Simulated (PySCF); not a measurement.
[Mo(OH)5(CH3)], neutral singlet in the gas phase. 

Z-matrix (Å, degrees):
```
Mo
O 1 1.8868
H 2 0.9770 1 124.71
O 1 1.8876 2 93.80 3 148.46
H 4 0.9837 1 115.07 2 103.43
O 1 1.9240 2 83.11 3 34.93
H 6 0.9820 1 110.72 2 -171.44
O 1 1.9451 2 156.99 3 10.80
H 8 0.9807 1 108.02 2 -157.88
O 1 1.9870 2 114.14 3 -135.74
H 10 0.9763 1 113.78 2 86.12
C 1 2.1892 2 83.41 3 -63.21
H 12 1.1069 1 110.88 2 -50.02
H 12 1.1082 13 110.98 11 60.31
H 12 1.1096 13 109.69 14 119.83
```
Charge 0, spin multiplicity 1.

All levels are single points at this geometry (BP86-D3(BJ)/def2-SVP); Pople sets use spherical d functions. Orbital energies aren't observables, and empty levels follow the basis.

PBE-D3(BJ)/def2-TZVP in PySCF gives gap (eV) = 2.89.

Task: Estimate the gap (eV) from each of these levels: B3LYP-D3(BJ)/def2-TZVP in PySCF; TPSSh-D3(BJ)/def2-TZVP in PySCF; B3LYP/LANL2DZ in PySCF; M06-2X/6-31G* (LANL2DZ on Mo) in PySCF; SVWN5/6-31G* (LANL2DZ on Mo) in PySCF.

Result: 
```
level                                   gap (eV)
--------------------------------------  --------
B3LYP-D3(BJ)/def2-TZVP in PySCF             4.54
TPSSh-D3(BJ)/def2-TZVP in PySCF             3.82
B3LYP/LANL2DZ in PySCF                      4.30
M06-2X/6-31G* (LANL2DZ on Mo) in PySCF      7.02
SVWN5/6-31G* (LANL2DZ on Mo) in PySCF       2.78
```
